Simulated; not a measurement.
Results of a calculation; reference values are marked as such.
Bk, 97 electrons, occupied as [Rn] 5f9 7s2.

Code: a radial shooting solver on a logarithmic mesh with Libxc functionals. Model: scalar-relativistic Kohn-Sham, r2SCAN, spin-polarised, spherical densities, finite nucleus; open shells are filled with parallel spins first (spin-orbit coupling, left out, can overturn this in heavy ions); meta-GGA in the generalised Kohn-Sham scheme; Fermi nuclear charge, rms radius 5.82 fm (estimated from 0.836 A^(1/3) + 0.57 fm); hard spherical wall at 3.5 bohr.

Energy parts (eV):
part                       energy
total                  -872132.33
kinetic                1049203.65
electron-nucleus      -2230728.74
Hartree                 323569.84
exchange-correlation    -14177.09

Orbitals (lengths in bohr, moments of r in powers of bohr; r(max) is where P^2 peaks):
[
 {"orbital": "1s down", "occ.": "1", "eigenvalue (eV)": "-132187.3", "<1/r>": "135.3", "r(max)": "0.007358"},
 {"orbital": "1s up", "occ.": "1", "eigenvalue (eV)": "-132187.3", "<1/r>": "135.3", "r(max)": "0.007358"},
 {"orbital": "2s down", "occ.": "1", "eigenvalue (eV)": "-25257.29", "<1/r>": "31.95", "r(max)": "0.04442"},
 {"orbital": "2s up", "occ.": "1", "eigenvalue (eV)": "-25257.28", "<1/r>": "31.95", "r(max)": "0.04442"},
 {"orbital": "2p up", "occ.": "3", "eigenvalue (eV)": "-20573.81", "<1/r>": "25.86", "r(max)": "0.03857"},
 {"orbital": "2p down", "occ.": "3", "eigenvalue (eV)": "-20573.81", "<1/r>": "25.86", "r(max)": "0.03857"},
 {"orbital": "3s up", "occ.": "1", "eigenvalue (eV)": "-6490.094", "<1/r>": "11.73", "r(max)": "0.1261"},
 {"orbital": "3s down", "occ.": "1", "eigenvalue (eV)": "-6489.250", "<1/r>": "11.73", "r(max)": "0.1261"},
 {"orbital": "3p up", "occ.": "3", "eigenvalue (eV)": "-5202.066", "<1/r>": "10.03", "r(max)": "0.1302"},
 {"orbital": "3p down", "occ.": "3", "eigenvalue (eV)": "-5201.173", "<1/r>": "10.03", "r(max)": "0.1302"},
 {"orbital": "3d up", "occ.": "5", "eigenvalue (eV)": "-4169.859", "<1/r>": "9.234", "r(max)": "0.1069"},
 {"orbital": "3d down", "occ.": "5", "eigenvalue (eV)": "-4169.180", "<1/r>": "9.235", "r(max)": "0.1069"},
 {"orbital": "4s up", "occ.": "1", "eigenvalue (eV)": "-1702.088", "<1/r>": "5.128", "r(max)": "0.2802"},
 {"orbital": "4s down", "occ.": "1", "eigenvalue (eV)": "-1701.704", "<1/r>": "5.127", "r(max)": "0.2802"},
 {"orbital": "4p up", "occ.": "3", "eigenvalue (eV)": "-1280.906", "<1/r>": "4.455", "r(max)": "0.3018"},
 {"orbital": "4p down", "occ.": "3", "eigenvalue (eV)": "-1280.675", "<1/r>": "4.453", "r(max)": "0.3018"},
 {"orbital": "4d up", "occ.": "5", "eigenvalue (eV)": "-886.0193", "<1/r>": "4.018", "r(max)": "0.3045"},
 {"orbital": "4d down", "occ.": "5", "eigenvalue (eV)": "-885.7224", "<1/r>": "4.017", "r(max)": "0.3045"},
 {"orbital": "4f up", "occ.": "7", "eigenvalue (eV)": "-479.9083", "<1/r>": "3.676", "r(max)": "0.2624"},
 {"orbital": "4f down", "occ.": "7", "eigenvalue (eV)": "-479.2285", "<1/r>": "3.675", "r(max)": "0.2625"},
 {"orbital": "5s up", "occ.": "1", "eigenvalue (eV)": "-377.2300", "<1/r>": "2.335", "r(max)": "0.5762"},
 {"orbital": "5s down", "occ.": "1", "eigenvalue (eV)": "-374.9015", "<1/r>": "2.345", "r(max)": "0.5750"},
 {"orbital": "5p up", "occ.": "3", "eigenvalue (eV)": "-244.9285", "<1/r>": "2.001", "r(max)": "0.6423"},
 {"orbital": "5p down", "occ.": "3", "eigenvalue (eV)": "-241.6663", "<1/r>": "2.010", "r(max)": "0.6405"},
 {"orbital": "5d up", "occ.": "5", "eigenvalue (eV)": "-112.3253", "<1/r>": "1.675", "r(max)": "0.7188"},
 {"orbital": "5d down", "occ.": "5", "eigenvalue (eV)": "-108.3849", "<1/r>": "1.682", "r(max)": "0.7165"},
 {"orbital": "6s up", "occ.": "1", "eigenvalue (eV)": "-45.2618", "<1/r>": "0.9858", "r(max)": "1.220"},
 {"orbital": "6s down", "occ.": "1", "eigenvalue (eV)": "-42.0513", "<1/r>": "0.9713", "r(max)": "1.226"},
 {"orbital": "6p up", "occ.": "3", "eigenvalue (eV)": "-14.4973", "<1/r>": "0.7755", "r(max)": "1.482"},
 {"orbital": "6p down", "occ.": "3", "eigenvalue (eV)": "-12.3199", "<1/r>": "0.7596", "r(max)": "1.499"},
 {"orbital": "5f up", "occ.": "7", "eigenvalue (eV)": "7.2412", "<1/r>": "1.106", "r(max)": "0.9011"},
 {"orbital": "5f down", "occ.": "2", "eigenvalue (eV)": "10.8795", "<1/r>": "1.085", "r(max)": "0.9033"},
 {"orbital": "6d up", "occ.": "0", "eigenvalue (eV)": "14.5575", "<1/r>": "0.6072", "r(max)": "1.993"},
 {"orbital": "6d down", "occ.": "0", "eigenvalue (eV)": "15.8686", "<1/r>": "0.5984", "r(max)": "2.024"},
 {"orbital": "7s up", "occ.": "1", "eigenvalue (eV)": "20.5921", "<1/r>": "0.6048", "r(max)": "2.443"},
 {"orbital": "7s down", "occ.": "1", "eigenvalue (eV)": "21.6425", "<1/r>": "0.6085", "r(max)": "2.456"},
 {"orbital": "7p up", "occ.": "0", "eigenvalue (eV)": "39.2927", "<1/r>": "0.6413", "r(max)": "2.614"},
 {"orbital": "7p down", "occ.": "0", "eigenvalue (eV)": "40.7650", "<1/r>": "0.6487", "r(max)": "2.623"},
 {"orbital": "6f up", "occ.": "0", "eigenvalue (eV)": "45.9442", "<1/r>": "0.6510", "r(max)": "2.476"},
 {"orbital": "6f down", "occ.": "0", "eigenvalue (eV)": "47.5233", "<1/r>": "0.6693", "r(max)": "2.488"}
]

The highest occupied level is 7s down at 21.643 eV. The configuration is held as typed, so some empty levels lie below it. Spin moment in Bohr magnetons: 5. The density falls to 0.001 e/bohr^3 at r = 3.34 bohr.

The run behind this took 0.27 s (wall time) on one thread (processor not recorded).
